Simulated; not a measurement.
`OC(F)B([SiH3])Cl` + `C=CN[SiH2]Cl` → `C=CN([SiH3])[SiH2]Cl` + `OC(F)BCl`  (cleavage of the Si–B bond)

Computed with an electronic-structure code on PBE0-D4/def2-TZVP structures; ΔE is electronic, products minus reactants. CBS: MP2 limit from def2 TZ/QZ plus the TZ coupled-cluster correction, frozen cores. DFT in def2-TZVPP. One conformer a species, not always the lowest.

```tsv
level	ΔE (kcal/mol)	difference from CCSD(T)/CBS
PBE-D4	-7.6	4.9
ωB97X-V	-11.4	1.1
ωB97M-V	-12.5	0.0
r2SCAN	-9.7	2.8
PBE0	-8.3	4.2
HF/def2-TZVPP	-12.6	-0.1
MP2/def2-TZVPP	-14.8	-2.3
CCSD/def2-TZVPP	-12.4	0.1
HF/CBS(def2)	-13.0	-0.5
CCSD/CBS(def2)	-12.4	0.1
CCSD(T)/CBS	-12.5	0
```

Largest T1 diagnostic among the species: 0.014.

The D4 term adds −2.2 kcal/mol with B3LYP and −1.1 kcal/mol with PBE0; it sums over pairs of atoms, weighted by their polarisabilities, and B3LYP, whose exchange is more repulsive, gets the larger term. From PBE to PBE0 (25 % exact exchange), in def2-TZVPP and without D4, ΔE moves by −2.0 kcal/mol.

B3LYP here is the variant with VWN-RPA as its local correlation; programs differ in this.

CCSD(T)/CBS has its own doubt, a few kJ/mol and more with outer-core shells, so smaller differences from it don't rank the levels.

Wall-clock times of runs on species here: PBE0-D4/def2-TZVP vibrational analysis (2 runs), 85 s to 2 min each. They ran on 2 to 4 threads of Arm Neoverse V2 (where recorded). Some shared hosts; development build.
